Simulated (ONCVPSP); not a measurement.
## Building the ONCV potential for dysprosium (PBEsol, scalar-relativistic).

Input for ONCVPSP 4.0.1:

```
# ATOM AND REFERENCE CONFIGURATION
# atsym  z   nc   nv     iexc    psfile
  Dy 66.00    9    4  -116133      upf
#
#   n    l    f
    1    0    2.00
    2    0    2.00
    2    1    6.00
    3    0    2.00
    3    1    6.00
    3    2   10.00
    4    0    2.00
    4    1    6.00
    4    2   10.00
    4    3   10.00
    5    0    2.00
    5    1    6.00
    6    0    2.00
#
# PSEUDOPOTENTIAL AND OPTIMIZATION
# lmax
    3
#
#   l,   rc,      ep,       ncon, nbas, qcut
    0    2.05    0.00    3    7    4.50
    1    1.70    0.00    4    8    5.10
    2    1.95    0.31    4    9    4.80
    3    0.80    0.00    4    9   18.00
#
# LOCAL POTENTIAL
# lloc, lpopt,  rc(5),   dvloc0
    4    5    0.65   -1.00
#
# VANDERBILT-KLEINMAN-BYLANDER PROJECTORs
# l, nproj, debl
    0    2    2.50
    1    3    2.10
    2    2    2.60
    3    2    2.40
#
# MODEL CORE CHARGE
# icmod, fcfact, rcfact
    3    5.00    1.05
#
# LOG DERIVATIVE ANALYSIS
# epsh1, epsh2, depsh
   -3.00    5.00    0.02
#
# OUTPUT GRID
# rlmax, drl
    6.00    0.01
#
# TEST CONFIGURATIONS
# ncnf
    4
# nvcnf
#   n    l    f
    4
    4    3   10.00
    5    0    2.00
    5    1    6.00
    6    0    1.00
#
    4
    4    3   10.00
    5    0    2.00
    5    1    6.00
    6    0    0.00
#
    4
    4    3    9.00
    5    0    2.00
    5    1    6.00
    6    0    0.00
#
    4
    4    3   10.00
    5    0    1.00
    5    1    6.00
    6    0    2.00
#
```

Command:

```bash
oncvpsp.x < Dy.dat > Dy.out
```

Resulting log (shortened: citation, most of the input echo, consistency checks and plot data are left out):

```
ONCVPSP  (Optimized Norm-Conservinng Vanderbilt PSeudopotential)
scalar-relativistic version 4.0.1

LXC   Exchange
LXC     Perdew, Burke & Ernzerhof SOL (GGA)
LXC   Correlation
LXC     Perdew, Burke & Ernzerhof SOL (GGA)

sratom123: lschfb convergence ERROR n,l,iter=   4   3   4
```

The run stopped because the all-electron bound-state solver failed for one shell.

The run took about 0.04 s on one core of a shared server CPU.
